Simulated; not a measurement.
Reactions of CH₆AlClSi, SMILES `[CH3][AlH][SiH2]Cl`.

Isolated molecules relaxed with PBE0-D4/def2-TZVP; ΔE leaves out vibrations. CBS: MP2 limit from def2 TZ/QZ plus the TZ coupled-cluster correction, frozen cores. This one scheme is used for every species. Functionals use def2-TZVPP. Elements past krypton have def2 core potentials. For Ge, I, Se outer-core shells are correlated without core-valence functions, which leaves a few kJ/mol of doubt a bond. Scalar relativity is left out up to krypton. Each species was taken in one conformer, which may not be the lowest. Close contacts that the SMILES don't draw, and that count in the energies: Cl···Al 2.50 Å in `[SiH3][CH2][AlH][SiH2]Cl`.

```csv
reaction,CCSD(T)/CBS(def2) (kcal/mol)
`[CH3][AlH][SiH2]Cl` → `C[SiH]([AlH2])Cl`,0.7
`[CH3][AlH][SiH2]Cl` + H₂ → `[AlH2][SiH2]Cl` + CH₄,?
`[CH3][AlH][SiH2]Cl` + `N[Si](F)(F)Cl` → `F[Si](F)(Cl)N[SiH2]Cl` + `[CH3][AlH2]`,?
`[CH3][AlH][SiH2]Cl` + `C[SiH2]O` → `C[SiH2]O[SiH2]Cl` + `[CH3][AlH2]`,-28.8
`[CH3][AlH][SiH2]Cl` + `[AlH2][CH2][SiH3]` → `[SiH3][CH2][AlH][SiH2]Cl` + `[CH3][AlH2]`,0.6
`[CH3][AlH][SiH2]Cl` + HI → `[CH3][AlH][I]` + `[SiH3]Cl`,-39.2
`[CH3][AlH][SiH2]Cl` + H₂Se → `[CH3][AlH][SiH2][SeH]` + HCl,?
`[CH3][AlH][SiH2]Cl` + HCl → `[CH3][AlH][Cl]` + `[SiH3]Cl`,-41.0
`[CH3][AlH][SiH2]Cl` + `CO[Si]OC` → `CO[SiH2][AlH][CH3]` + `CO[Si]Cl`,1.8
`[CH3][AlH][SiH2]Cl` + `B[CH2][GeH2][F]` → `B[CH2][AlH][CH3]` + `[F][GeH2][SiH2]Cl`,-7.0
```

**Question.** Fill in the missing values. (Estimate.)

**Answer.** The program gave: `[CH3][AlH][SiH2]Cl` + H₂ → `[AlH2][SiH2]Cl` + CH₄: -4.8 kcal/mol; `[CH3][AlH][SiH2]Cl` + `N[Si](F)(F)Cl` → `F[Si](F)(Cl)N[SiH2]Cl` + `[CH3][AlH2]`: -14.8 kcal/mol; `[CH3][AlH][SiH2]Cl` + H₂Se → `[CH3][AlH][SiH2][SeH]` + HCl: +6.3 kcal/mol.

Largest T1 diagnostic: 0.014, for `CO[Si]OC`.

Wall times of runs on species here (2 to 14 atoms): PBE0-D4/def2-TZVPP single point (25 runs), 0.05 to 9.6 s each on 2 to 4 threads, plus one NVIDIA H100 GPU for one of the runs; PBE0-D4/def2-TZVP vibrational analysis (21 runs), 0.15 s to 5.8 min each on 2 to 4 threads, plus one NVIDIA H100 GPU for one of the runs. They ran on various AMD EPYC, Arm Neoverse and Intel Xeon processors (where recorded). Some hosts and some GPUs were shared, and the program was a development build.
